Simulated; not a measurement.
Born–Oppenheimer molecular dynamics of BH6O2PSi (11 atoms, charge 0, multiplicity 1). It starts at the highest image of a converged band. Of that band: Beside the main top the profile has a ripple of under 15 meV (maxima at images 4, 7), which may be a very shallow well or noise. A vibrational analysis at the climbing image gives one clearly imaginary mode, 1316i cm⁻¹, and a faint second one (14i cm⁻¹) that may be numerical noise or a soft torsion: probably a first-order saddle point.

The calculation used an electronic-structure code, RKS PBE/def2-SVP.

* ensemble: NVE (velocity Verlet)
* time step: 0.5 fs
* steps asked: 200
* starting velocities drawn for: 100 K
* seed: 10179

First frame:

```xyz
11
Properties=species:S:1:pos:R:3
B -0.249 1.685 0.639
O 0.059 1.257 -0.726
P 1.258 0.315 0.502
Si 0.248 -1.669 -0.113
O -1.368 -1.334 -0.386
H 0.178 2.758 1.026
H -1.237 1.137 1.093
H 1.354 1.108 -0.856
H 0.347 -2.679 0.990
H 0.972 -2.172 -1.334
H -1.496 -0.464 -0.815
```

(1) What does the run give?

(2) What happens to the structure?

(3) How do temperature and energy run in time?

Answers

(1) All steps were run.

```yaml
steps_done: 200
time_covered: 100 fs
mean_temperature_over_the_second_half: 710 K
spread_of_the_potential_energy_over_the_second_half: 21.6 meV per atom
mean_potential_energy_of_the_second_half_above_the_start: -64.6 meV per atom
```

The conserved energy stayed within 0.067 meV per atom of its start (net change -0.043 meV per atom), so the integration is sound. The system heated up, since it started high on the potential surface and ran downhill. A run of 0.1 ps of so small a system gives no equilibrium averages. The orbitals stay closed-shell, which can raise the energy where a bond breaks towards radicals; this wasn't checked here.

(2) The step under study would form O2–H8 and break P3–H8. These pairs go: O2–H8 1.31 → 2.25 Å, P3–H8 1.58 → 1.42 Å. In the last frame they stand as before the step (other bonds may differ from the relaxed reactants and products). It ends as one piece, BH6O2PSi. Pairs count as bonded within 1.25 times the sum of covalent radii (0.12 Å more for H–H). This is one draw of velocities; another would differ in detail.

(3) 
```json
{"time (fs)": "0.0", "T (K)": "100", "potential energy less start (eV)": "0.000", "conserved less start (meV/atom)": "0.00"}
{"time (fs)": "5.0", "T (K)": "43", "potential energy less start (eV)": "0.066", "conserved less start (meV/atom)": "0.03"}
{"time (fs)": "10.0", "T (K)": "18", "potential energy less start (eV)": "0.096", "conserved less start (meV/atom)": "0.04"}
{"time (fs)": "15.0", "T (K)": "95", "potential energy less start (eV)": "0.006", "conserved less start (meV/atom)": "0.03"}
{"time (fs)": "20.0", "T (K)": "303", "potential energy less start (eV)": "-0.235", "conserved less start (meV/atom)": "0.04"}
{"time (fs)": "25.0", "T (K)": "811", "potential energy less start (eV)": "-0.827", "conserved less start (meV/atom)": "-0.04"}
{"time (fs)": "30.0", "T (K)": "924", "potential energy less start (eV)": "-0.959", "conserved less start (meV/atom)": "-0.04"}
{"time (fs)": "35.0", "T (K)": "691", "potential energy less start (eV)": "-0.688", "conserved less start (meV/atom)": "-0.02"}
{"time (fs)": "40.0", "T (K)": "432", "potential energy less start (eV)": "-0.386", "conserved less start (meV/atom)": "0.04"}
{"time (fs)": "45.0", "T (K)": "600", "potential energy less start (eV)": "-0.582", "conserved less start (meV/atom)": "-0.02"}
{"time (fs)": "50.0", "T (K)": "763", "potential energy less start (eV)": "-0.771", "conserved less start (meV/atom)": "-0.02"}
{"time (fs)": "55.0", "T (K)": "693", "potential energy less start (eV)": "-0.690", "conserved less start (meV/atom)": "-0.02"}
{"time (fs)": "60.0", "T (K)": "644", "potential energy less start (eV)": "-0.633", "conserved less start (meV/atom)": "0.02"}
{"time (fs)": "65.0", "T (K)": "989", "potential energy less start (eV)": "-1.035", "conserved less start (meV/atom)": "-0.05"}
{"time (fs)": "70.0", "T (K)": "945", "potential energy less start (eV)": "-0.983", "conserved less start (meV/atom)": "-0.01"}
{"time (fs)": "75.0", "T (K)": "663", "potential energy less start (eV)": "-0.655", "conserved less start (meV/atom)": "0.00"}
{"time (fs)": "80.0", "T (K)": "413", "potential energy less start (eV)": "-0.364", "conserved less start (meV/atom)": "0.02"}
{"time (fs)": "85.0", "T (K)": "408", "potential energy less start (eV)": "-0.358", "conserved less start (meV/atom)": "0.01"}
{"time (fs)": "90.0", "T (K)": "567", "potential energy less start (eV)": "-0.544", "conserved less start (meV/atom)": "0.02"}
{"time (fs)": "95.0", "T (K)": "880", "potential energy less start (eV)": "-0.908", "conserved less start (meV/atom)": "-0.02"}
{"time (fs)": "100.0", "T (K)": "971", "potential energy less start (eV)": "-1.014", "conserved less start (meV/atom)": "-0.04"}
```

The run took 6.6 min on 2 threads of Intel(R) Xeon(R) Platinum 8259CL CPU @ 2.50GHz (Skylake/Cascade Lake), on a shared host, peak memory 0.17 GiB.
